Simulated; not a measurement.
Results of a calculation; reference values are marked as such.
Tm+, configuration [Xe] 4f12 6s2 (not the ground configuration). Code: a radial shooting solver on a logarithmic mesh with Libxc functionals. Model: scalar-relativistic Kohn-Sham, LDA (Slater exchange, Perdew-Wang correlation), spin-polarised, spherical densities, finite nucleus; open shells are filled with parallel spins first (spin-orbit coupling, left out, can overturn this in heavy ions); Fermi nuclear charge, rms radius 5.2516 fm.

Normalised radial functions P(r) = r R(r), r in bohr:

r         4f down    6s up  6s down
0.001806   0.0000   0.0278   0.0276
0.002448   0.0000   0.0343   0.0341
0.003317   0.0000   0.0415   0.0413
0.004496   0.0000   0.0489   0.0486
0.006093   0.0000   0.0552   0.0549
0.008324   0.0000   0.0585   0.0582
0.01128    0.0001   0.0556   0.0554
0.01529    0.0002   0.0431   0.0428
0.02072    0.0007   0.0176   0.0175
0.02808    0.0021  -0.0206  -0.0205
0.03806    0.0060  -0.0634  -0.0631
0.05158    0.0164  -0.0910  -0.0905
0.06991    0.0418  -0.0758  -0.0754
0.09474    0.0988  -0.0030  -0.0030
0.1284     0.2123   0.0952   0.0947
0.174      0.4063   0.1300   0.1294
0.2358     0.6775   0.0284   0.0283
0.3196     0.9622  -0.1421  -0.1413
0.4332     1.1415  -0.1782  -0.1775
0.5871     1.1259   0.0190   0.0182
0.7957     0.9360   0.2653   0.2638
1.087      0.6594   0.2746   0.2756
1.473      0.4034  -0.0228  -0.0175
1.997      0.2110  -0.4146  -0.4083
2.706      0.0921  -0.6295  -0.6268
3.667      0.0317  -0.5585  -0.5603
4.97       0.0078  -0.3132  -0.3164
6.736      0.0011  -0.1037  -0.1055
9.129      0.0001  -0.0180  -0.0184

4f down: eigenvalue -17.860 eV, 0 radial nodes, <r> = 0.759 bohr, 90 % of the charge inside 1.31 bohr. 6s up: eigenvalue -11.073 eV, 5 radial nodes at r = 0.0241, 0.0956, 0.248, 0.575, 1.45 bohr, <r> = 3.30 bohr, 90 % of the charge inside 4.79 bohr. 6s down: eigenvalue -10.999 eV, 5 radial nodes at r = 0.0241, 0.0956, 0.248, 0.575, 1.45 bohr, <r> = 3.32 bohr, 90 % of the charge inside 4.81 bohr.

Run time: the calculation behind this took 0.27 s of wall time on one thread (processor not recorded).
